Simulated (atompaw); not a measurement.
**How hard is this At PAW (atompaw) potential?**

- Element: astatine (At)
- Generator: atompaw 4.2.0.5
- Type: PAW
- Functional: PBE
- Relativity: scalar-relativistic
- Frozen core: [Xe] 4f14
- Valence charge: 17
- Reference configuration: 5d10 6s2 6p5
- Partial waves: 6s (bound): rc 2.30 bohr; 6s channel at 2.5 Ry: rc 2.30 bohr; 6p (bound): rc 2.30 bohr; 6p channel at -0.05 Ry: rc 2.14 bohr; 5d (bound): rc 2.00 bohr; 5d channel at 0.05 Ry: rc 2.00 bohr
- Local potential: bessel scheme, radius 1.55 bohr
- Core correction: smooth core density matched at 1.55 bohr
- Augmentation charge: besselshape compensation charge, radius 1.95 bohr; PAW radius 2.30 bohr; waves and projectors: custom rrkj vanderbiltortho

The pseudo-atom Hamiltonian at the reference potential is diagonalised in spherical Bessel functions j_l(qr) that vanish at 20 bohr, with q² up to the cutoff. All-electron valence levels (Ry): 6s -1.4240, 6p -0.4900, 5d -2.9123.

Q: How do the lowest levels (Ry) of each channel move with the cutoff, and are there ghosts?

A:

| cutoff (Ry) | s #1 | p #1 | p #2 | d #1 | f #1 | f #2 | Σ f·Δε (mRy) |
| --- | --- | --- | --- | --- | --- | --- | --- |
| 8 | -1.4234 | -0.4889 | 0.0253 | -2.3182 | 0.1135 | 0.2363 | 5948.5 |
| 15 | -1.4240 | -0.4900 | 0.0253 | -2.8336 | 0.1135 | 0.2362 | 788.1 |
| 21 | -1.4240 | -0.4900 | 0.0253 | -2.9035 | 0.1135 | 0.2362 | 88.2 |
| 35 | -1.4240 | -0.4900 | 0.0253 | -2.9117 | 0.1135 | 0.2362 | 6.2 |
| 45 | -1.4240 | -0.4901 | 0.0253 | -2.9122 | 0.1135 | 0.2362 | 1.3 |
| 60 | -1.4240 | -0.4901 | 0.0253 | -2.9122 | 0.1135 | 0.2362 | 0.6 |
| 400 | -1.4240 | -0.4901 | 0.0253 | -2.9123 | 0.1135 | 0.2362 | 0.0 |

Result: no extra level below or beside the all-electron valence levels (s, p, d, f tested); 10 mRy is reached at 30 Ry and 1 mRy at 50 Ry.

The atompaw run behind this took 13 s of wall time on one thread (processor not recorded).
